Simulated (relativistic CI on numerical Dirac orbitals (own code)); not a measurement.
**Sensitivity of the levels of Fr LVII to α and to the nuclear radius**

Computed by Dirac-Coulomb-Breit CI, KLI orbitals optimised for each configuration, derivatives by finite differences, unscaled Slater integrals, QED left out (own radial code, finite nucleus).

Configurations in the expansion (outside the closed core [Ar] 3d10): 4s2 4p, 4s 4p2, 4s2 4d, 4p3, 4s2 4f, 4s 4p 4d, 4s 4p 4f, 4p 4d2. Levels of other configurations are missing.

With x = (α/α₀)² − 1 an excitation energy changes as ω = ω₀ + qx; K = 2q/ω₀ is the relative enhancement. Terms are leading LS components, so labels can repeat. The field-shift factor is F = δν/δ⟨r²⟩ for the transition from the lowest level.

Lowest level 4s2 4p 2P°_1/2.

```tsv
Level	ω₀ (cm⁻¹)	q (cm⁻¹)	F (GHz/fm²)
4s 4p2 4P_1/2	1098235	275500	-7800
4s2 4p 2P°_3/2	1881082	2.502e+06	-901
4s 4p2 4P_3/2	2826330	2.754e+06	-8600
4s 4p2 2D_5/2	2921750	2.762e+06	-8550
4s 4p2 2D_3/2	3055409	2.754e+06	-8270
4s 4p2 2P_1/2	3079874	2.75e+06	-8630
4s2 4d 2D_3/2	3596060	2.615e+06	-1210
4s2 4d 2D_5/2	3965946	3.033e+06	-968
4p3 2P°_3/2	4121586	3.029e+06	-15900
4s 4p 4d 4F°_3/2	4432104	2.851e+06	-8680
4s 4p 4d 4F°_5/2	4518247	2.873e+06	-8620
4s 4p 4d 4D°_1/2	4661442	2.88e+06	-8610
4s 4p 4d 4D°_3/2	4682250	2.899e+06	-8780
```

At this charge energies of transitions that change n are usually good to better than 1 %, and those within a shell (Δn = 0) to a few per cent.

Problem. Which transition from the lowest level has the largest |K|?

Solution. 4s2 4p 2P°_3/2 at 1881082 cm⁻¹, K = 2.66.
